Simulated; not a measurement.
All-electron atom: At2+ in [Hg] 6p3. All-electron calculation, Dirac Kohn-Sham, PBE, spin-unpolarised, spherical densities, finite nucleus; open shells are shared between the two j in proportion to 2j + 1; Fermi nuclear charge, rms radius 5.5391 fm. Program: a radial shooting solver on a logarithmic mesh with Libxc functionals.

Normalised radial functions P(r) = r R(r) (large component), r in bohr:

| r | 6p3/2 | 7s1/2 | 6d3/2 |
|---|---|---|---|
| 0.0006907 | 0.0004 | 0.0147 | 0.0000 |
| 0.001116 | 0.0009 | 0.0205 | 0.0000 |
| 0.001804 | 0.0021 | 0.0278 | 0.0000 |
| 0.002892 | 0.0050 | 0.0358 | 0.0001 |
| 0.004674 | 0.0116 | 0.0424 | 0.0003 |
| 0.007553 | 0.0254 | 0.0422 | 0.0011 |
| 0.01221 | 0.0512 | 0.0268 | 0.0035 |
| 0.01973 | 0.0897 | -0.0105 | 0.0106 |
| 0.03163 | 0.1199 | -0.0557 | 0.0285 |
| 0.05111 | 0.0828 | -0.0566 | 0.0646 |
| 0.0826 | -0.0680 | 0.0342 | 0.1029 |
| 0.1335 | -0.1639 | 0.0895 | 0.0689 |
| 0.2157 | 0.0741 | -0.0674 | -0.0835 |
| 0.3458 | 0.2197 | -0.0913 | -0.1368 |
| 0.5589 | -0.2227 | 0.1771 | 0.1055 |
| 0.9032 | -0.2631 | 0.0032 | 0.2483 |
| 1.46 | 0.4588 | -0.3186 | -0.0697 |
| 2.359 | 0.7308 | 0.0826 | -0.5009 |
| 3.812 | 0.3220 | 0.5709 | -0.5412 |
| 6.112 | 0.0402 | 0.3283 | -0.2222 |
| 9.877 | 0.0007 | 0.0366 | -0.0234 |

6p3/2: eigenvalue -22.053 eV, 4 radial nodes at r = 0.0687, 0.194, 0.456, 1.10 bohr, <r> = 2.43 bohr, 90 % of the charge inside 3.52 bohr. 7s1/2 (empty): eigenvalue -11.159 eV, 6 radial nodes at r = 0.0176, 0.0715, 0.184, 0.409, 0.906, 2.22 bohr, <r> = 4.35 bohr, 90 % of the charge inside 6.14 bohr. 6d3/2 (empty): eigenvalue -10.257 eV, 3 radial nodes at r = 0.170, 0.473, 1.36 bohr, <r> = 3.63 bohr, 90 % of the charge inside 5.35 bohr.

Timing: the run behind this took 0.26 s of wall time on one thread (processor not recorded).
